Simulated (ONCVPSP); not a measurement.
Plane-wave convergence, ONCV potential for Eu

- Element: europium (Eu)
- Generator: ONCVPSP 4.0.1
- Type: optimised norm-conserving Vanderbilt (ONCV)
- Functional: PBE
- Relativity: scalar-relativistic
- Frozen core: [Kr] 4d10 4f6
- Valence charge: 11
- Reference configuration: 5s2 5p6 5d1 6s2
- Partial waves: 5s+6s: rc 2.20 bohr, ncon 4, nbas 8, qcut 4.3 1/bohr, 2 projectors; 5p: rc 2.50 bohr, ncon 4, nbas 8, qcut 5.8 1/bohr, 2 projectors, debl 2.5 Ha; 5d: rc 3.75 bohr, ncon 4, nbas 8, qcut 3.5 1/bohr, 1 projector; f scattering state at 0.16 Ha: rc 3.90 bohr, ncon 4, nbas 8, qcut 3.1 1/bohr, 2 projectors, debl 3.8 Ha
- Local potential: polynomial inside 2.15 bohr (lpopt 5, dvloc0 4 Ha)
- Core correction: Teter function fitted to the true core (icmod 2), fcfact 0.25

Task: For each optimised wave give the share of its norm inside rc, the residual kinetic energy above qcut (Ha) and the cutoffs (Ha) for errors of 10, 1, 0.1 and 0.01 mHa per electron.

Result:

| wave | norm inside rc | residual KE | 10 mHa | 1 mHa | 0.1 mHa | 0.01 mHa |
| --- | --- | --- | --- | --- | --- | --- |
| 5s | 0.954 | 2.1e-04 | 3.0 | 7.5 | 15.3 | 36.6 |
| 6s | 0.063 | 1.9e-04 | 2.4 | 7.1 | 10.9 | 39.2 |
| 5p | 0.934 | 4.0e-08 | 5.2 | 6.7 | 8.1 | 10.9 |
| p projector 2 | 0.242 | 5.4e-06 | 5.3 | 7.3 | 13.7 | 16.6 |
| 5d | 0.792 | 3.3e-05 | 3.8 | 4.8 | 5.7 | 11.4 |
| f projector 1 | 0.067 | 6.4e-06 | 0.8 | 1.9 | 3.4 | 4.6 |
| f projector 2 | 0.216 | 5.8e-02 | 9.5 | 21.6 | 26.3 | 41.1 |

The occupied waves need 7.5 Ha and 15 Ha for 1 and 0.1 mHa. The cutoffs count occupied waves only; projector 2 of the f channel, the hardest unoccupied one, needs 22 Ha at the loose tolerance. Note: no bound ghost flagged; GHOST(+) flagged for f at 114.0 eV. 1 of 4 tests not solved or not reliable.

Cost: the ONCVPSP run behind this took 8.8 s of wall time on one thread (processor not recorded).
